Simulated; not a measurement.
Q: The mean radii <r> (bohr) of the occupied orbitals of an atom or ion are listed with their occupations. Calculated with a radial shooting solver on a logarithmic mesh with Libxc functionals: non-relativistic Kohn-Sham, PBE, spin-polarised, spherical densities, point nucleus.

| orbital | occ. | <r> |
|---|---|---|
| 1s up | 1 | 0.01699 |
| 1s down | 1 | 0.01699 |
| 2s up | 1 | 0.07121 |
| 2s down | 1 | 0.07121 |
| 2p up | 3 | 0.06007 |
| 2p down | 3 | 0.06007 |
| 3s up | 1 | 0.1777 |
| 3s down | 1 | 0.1777 |
| 3p up | 3 | 0.1686 |
| 3p down | 3 | 0.1686 |
| 3d up | 5 | 0.1463 |
| 3d down | 5 | 0.1463 |
| 4s up | 1 | 0.3795 |
| 4s down | 1 | 0.3792 |
| 4p up | 3 | 0.3791 |
| 4p down | 3 | 0.3788 |
| 4d up | 5 | 0.3757 |
| 4d down | 5 | 0.3753 |
| 4f up | 7 | 0.3625 |
| 4f down | 7 | 0.3616 |
| 5s up | 1 | 0.7337 |
| 5s down | 1 | 0.7334 |
| 5p up | 3 | 0.7523 |

Name the element and its charge. Open shells, if any, are filled with parallel spins first.

A: Z = 89, actinium, charge +24: Ac24+ in [Kr] 4d10 4f14 5s2 5p3. The 1s radius gives Z: for a bare nucleus <r> = 1.5/Z, 0.01685 bohr for Z = 89, and screening makes it slightly larger (0.01699 here). The occupations add up to 65, and the charge is Z minus that.

Timing: the run behind this needed 0.2 s (wall time) on one thread (processor not recorded).
